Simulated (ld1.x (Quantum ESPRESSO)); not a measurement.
**Scattering properties, RRKJ potential for thorium**

ld1.x (Quantum ESPRESSO) 7.5 input, shortened:

```
&input
   title='Th', zed=90., rel=2, dft='PBESOL', iswitch=3,
   config='[Rn] 5f0 6d2 7s1.5 7p0.5', rel_dist='average'
 /
 &inputp
   pseudotype=2, tm=.false., rho0=0.005, lloc=1,
   nlcc=.false.
 /
4
6S  1  0   2.00   0.00  2.20  2.20  0.0
6D  3  2   2.00   0.00  3.50  3.50  0.0
5F  4  3   0.00   0.00  2.05  2.05  0.0
6P  2  1   6.00   0.00  2.70  2.70  0.0
 &test
   configts(1)='5f0 6s2 6p6 6d2 7s1.5 7p0.5'
 /
```

Open shells are filled in proportion to 2j + 1 (rel_dist='average').

Occupied shells without a wave of their own: 7p, 7s. They enter only through the test configuration that unscreens the potential.

The phase is arctan(r·u′/u) with u = r·R(r), unwrapped; energies in Ry, scanned from -5 to 5 Ry. A pole is an energy at which the radial function vanishes at the test radius. The pseudo phase is shifted by a multiple of π to meet the all-electron one at the reference energy, and phase errors are pseudo minus all-electron; the curves can meet again beyond the range given. Levels narrower than the energy grid can be missing from the lists of poles.

Question: For each channel, where are the poles, and over which energies does the pseudopotential scatter like the atom?

Answer:

```tsv
channel	radius (bohr)	reference energy (Ry)	poles, all-electron	poles, pseudo	unbroken range about the reference energy with phases within 0.05 rad	phase error 1 Ry above the reference energy (rad)
s	3.79	-3.41	-3.40, 0.78	-3.40, -0.25, 1.74	-3.4 to -1.1	-0.001
p1/2	3.79	-2.19	-2.17, 1.51	-1.73, 1.50	not even at the reference energy	-3.098
p3/2	3.79	-1.61	-1.55, 2.03	-1.73, 1.50	not even at the reference energy	-0.048
d3/2	3.79	-0.29	0.08, 3.60	0.09, 3.30	-0.4 to 1.2	-0.004
d5/2	3.79	-0.25	0.17, 3.75	0.18, 3.38	below 1.3	-0.005
f5/2	3.79	-0.35	-0.30, 2.27	-0.30, 2.33	-0.4 to 3.3	-0.005
f7/2	3.79	-0.30	-0.25, 2.31	-0.25, 2.36	-0.3 to 3.4	-0.007
```

A Bessel basis up to 400 Ry misses an occupied level by 0.81 Ry, so cutoffs and ghosts were not judged. The potential misses its own reference levels by up to 5.6 eV, so it is not fit for use.

Phases in the f7/2 channel:

| E (Ry) | all-electron | pseudo |
| --- | --- | --- |
| -5.00 | 1.455 | 1.455 |
| -4.74 | 1.452 | 1.452 |
| -4.48 | 1.449 | 1.449 |
| -4.22 | 1.446 | 1.446 |
| -3.96 | 1.442 | 1.442 |
| -3.70 | 1.438 | 1.438 |
| -3.44 | 1.433 | 1.433 |
| -3.18 | 1.428 | 1.428 |
| -2.92 | 1.422 | 1.422 |
| -2.66 | 1.415 | 1.416 |
| -2.40 | 1.408 | 1.408 |
| -2.14 | 1.399 | 1.399 |
| -1.88 | 1.389 | 1.389 |
| -1.62 | 1.376 | 1.376 |
| -1.36 | 1.360 | 1.360 |
| -1.10 | 1.339 | 1.339 |
| -0.84 | 1.306 | 1.306 |
| -0.58 | 1.238 | 1.239 |
| -0.32 | -0.621 | -0.568 |
| -0.06 | -1.808 | -1.809 |
| 0.20 | -1.923 | -1.924 |
| 0.46 | -2.074 | -2.077 |
| 0.72 | -2.414 | -2.422 |
| 0.98 | -3.341 | -3.351 |
| 1.24 | -4.161 | -4.160 |
| 1.50 | -4.449 | -4.446 |
| 1.76 | -4.578 | -4.573 |
| 2.02 | -4.654 | -4.648 |
| 2.28 | -4.707 | -4.699 |
| 2.54 | -4.752 | -4.741 |
| 2.80 | -4.795 | -4.779 |
| 3.06 | -4.843 | -4.818 |
| 3.32 | -4.908 | -4.865 |
| 3.58 | -5.015 | -4.929 |
| 3.84 | -5.265 | -5.034 |
| 4.10 | -6.152 | -5.262 |
| 4.36 | -7.235 | -5.962 |
| 4.62 | -7.542 | -7.061 |
| 4.88 | -7.661 | -7.458 |

Run time: the calculation behind this took 17 s of wall time on one thread (processor not recorded).
